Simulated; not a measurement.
The gradient vanishes at this geometry of AlH4 (point group D4h).

```xyz
5

Al     0.0000     0.0000     0.0000
H      1.6449     0.0000     0.0000
H      0.0000     1.6449     0.0000
H     -1.6449     0.0000     0.0000
H      0.0000    -1.6449     0.0000
```
Charge 0, spin multiplicity 2.

Question: Is this stationary point a minimum or a saddle point for Hartree-Fock/def2-TZVP, unrestricted? Give the evidence from the Hessian.

Answer: Saddle of order 3, 1286i, 1286i, 428i cm⁻¹. Vibrational wavenumbers (cm⁻¹): 1286i, 1286i, 428i, 630, 878, 1353, 1580, 1580, 1740. The lowest imaginary mode moves mainly H3, H5. Stepping along it and relaxing lowers the energy by 1.35 eV: it ends as separated AlH3 + H (closest contact H2···H3 4.4 Å), SMILES [AlH3].[H], and the point group is then C2v (no bound minimum reached, the pieces drift apart). At the final point <S²> = 0.75. At the end point: Which piece holds the spin is not read from the run. At the end point: Distances between the pieces and their soft modes are only loosely converged.
